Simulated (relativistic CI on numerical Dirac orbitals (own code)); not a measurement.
# Electric-dipole transitions in Cf20+

These numbers are calculated, not measured: Dirac-Coulomb-Breit CI, separate exchange-only KLI orbitals for each configuration, a model potential for QED, unscaled Slater integrals (own radial code, finite nucleus).

Configurations in the expansion (outside the closed core [Kr] 4d10 4f14): 5s²5p⁶5d¹⁰, 5s²5p⁶5d⁹5f, 5s²5p⁶5d⁹6s, 5s²5p⁶5d⁹5g, 5s²5p⁶5d⁹6p, 5s²5p⁵5d¹⁰5f, 5s²5p⁶5d⁹6d, 5s²5p⁵5d¹⁰5g, 5s5p⁶5d¹⁰5f, 5s²5p⁵5d¹⁰6s, 5s²5p⁶5d⁹7s, 5s²5p⁶5d⁹6f, 5s²5p⁶5d⁹7p, 5s²5p⁵5d¹⁰6p, 5s5p⁶5d¹⁰5g, 5s²5p⁶5d⁹7d, 5s²5p⁶5d⁹6g, 5s²5p⁶5d⁹8s. Double excitations out of closed p, d and f shells are left out; levels of such configurations are missing from the list, as are those of other unlisted configurations, and high levels can miss mixing partners.

```csv
λ vac (nm),Lower,Upper,A (s⁻¹),E lower (cm⁻¹),E upper (cm⁻¹)
5.7066,5s²5p⁶5d⁹5f ¹H°5 [23],5s²5p⁵5d¹⁰5f ³G4 [172],1.39e+12,1238819,2991185
5.7221,5s²5p⁶5d⁹6s ³D2 [8],5s²5p⁵5d¹⁰6s ³P°1 [154],2.25e+12,1095409,2843014
6.7415,5s²5p⁶5d¹⁰ ¹S0 [1],5s²5p⁶5d⁹6p ¹P°1 [32],2.66e+12,0,1483347
6.8824,5s²5p⁶5d¹⁰ ¹S0 [1],5s²5p⁶5d⁹5f ¹P°1 [29],4.98e+12,0,1452989
8.3865,5s²5p⁶5d⁹5f ³P°1 [5],5s²5p⁵5d¹⁰5f ³D2 [76],4.56e+11,1073968,2266360
8.4241,5s²5p⁶5d⁹5f ³P°1 [5],5s²5p⁵5d¹⁰5f ³D1 [73],7.63e+11,1073968,2261040
8.5395,5s²5p⁶5d⁹5f ³D°2 [7],5s²5p⁵5d¹⁰5f ³D2 [76],6.38e+11,1095325,2266360
8.7113,5s²5p⁶5d⁹5f ³H°5 [9],5s²5p⁵5d¹⁰5f ³G4 [70],5.43e+11,1095939,2243868
8.7355,5s²5p⁶5d⁹5f ³H°6 [10],5s²5p⁵5d¹⁰5f ³G5 [71],4.61e+11,1108203,2252958
8.7414,5s²5p⁶5d⁹6s ¹D2 [3],5s²5p⁵5d¹⁰6s ¹P°1 [59],8.67e+11,980428,2124414
8.7610,5s²5p⁶5d⁹6s ³D3 [2],5s²5p⁵5d¹⁰6s ³P°2 [58],8.55e+11,972042,2113462
9.3714,5s²5p⁶5d⁹5f ³H°4 [18],5s²5p⁶5d⁹5g ³I5 [78],7.24e+11,1208406,2275486
9.4009,5s²5p⁶5d⁹5f ³H°5 [9],5s²5p⁶5d⁹5g ³I6 [65],7.06e+11,1095939,2159665
9.4072,5s²5p⁶5d⁹5f ³G°4 [12],5s²5p⁶5d⁹5g ¹H5 [67],5.01e+11,1114902,2177922
9.5294,5s²5p⁶5d⁹5f ³G°4 [26],5s²5p⁶5d⁹5g ³G5 [86],6.45e+11,1256140,2305526
9.5654,5s²5p⁶5d⁹5f ³F°3 [11],5s²5p⁶5d⁹5g ³G4 [63],3.00e+11,1110625,2156060
9.5661,5s²5p⁶5d⁹5f ³H°6 [10],5s²5p⁶5d⁹5g ³I7 [61],7.02e+11,1108203,2153557
9.6058,5s²5p⁶5d⁹5f ¹H°5 [23],5s²5p⁶5d⁹5g ¹I6 [79],7.10e+11,1238819,2279857
9.6364,5s²5p⁶5d⁹5f ³G°5 [15],5s²5p⁶5d⁹5g ³H6 [68],6.37e+11,1141389,2179120
9.7156,5s²5p⁶5d⁹5f ¹F°3 [16],5s²5p⁶5d⁹5g ¹G4 [66],4.20e+11,1147878,2177148
9.7494,5s²5p⁶5d⁹5f ³F°4 [14],5s²5p⁶5d⁹5g ³G5 [64],3.15e+11,1132462,2158164
19.298,5s²5p⁶5d⁹6s ³D3 [2],5s²5p⁶5d⁹6p ³D°3 [33],6.06e+10,972042,1490230
19.735,5s²5p⁶5d⁹6d ³G4 [39],5s²5p⁶5d⁹6f ³H°5 [91],1.81e+11,1866310,2373028
19.911,5s²5p⁶5d⁹6s ³D3 [2],5s²5p⁶5d⁹6p ³F°4 [30],9.44e+10,972042,1474266
19.974,5s²5p⁶5d⁹6s ³D2 [8],5s²5p⁶5d⁹6p ³F°3 [36],9.44e+10,1095409,1596063
20.030,5s²5p⁶5d⁹6s ¹D2 [3],5s²5p⁶5d⁹6p ¹D°2 [31],7.64e+10,980428,1479686
21.002,5s²5p⁶5d⁹6d ³G5 [43],5s²5p⁶5d⁹6f ³H°6 [96],1.67e+11,1905450,2381584
21.023,5s²5p⁶5d⁹6d ³G4 [52],5s²5p⁶5d⁹6f ³H°5 [110],1.66e+11,2026683,2502353
21.120,5s²5p⁶5d⁹6d ³F4 [46],5s²5p⁶5d⁹6f ³G°5 [104],1.39e+11,1919523,2393006
23.192,5s²5p⁶5d⁹6p ³F°4 [30],5s²5p⁶5d⁹6d ³G5 [43],9.70e+10,1474266,1905450
```

Terms are leading LS components. Brackets give the number of a level in order of energy, since labels repeat. The list gives strong lines, with weight on those to low levels, without lines whose two gauges differ by over a factor of 2.5, among the lowest 195 of 199 levels, so that lines to higher ones, which can be the strongest, are missing. Levels whose partners in the same complex of configurations lie outside the list can be far off, and so can their lines. Rates are taken at the computed energies, electric ones in the length gauge.

At this charge energies of transitions that change n are usually good to better than 1 %, and those within a shell (Δn = 0) to a few per cent.

LS names give the leading component of a level, which can be under half, so a name can repeat, a term be missing and a line seem to break the LS rules.

Time and hardware: the calculation behind this took 3.1 s (wall time) on one thread of Arm Neoverse N1. The host was shared with other jobs, which can slow a run.
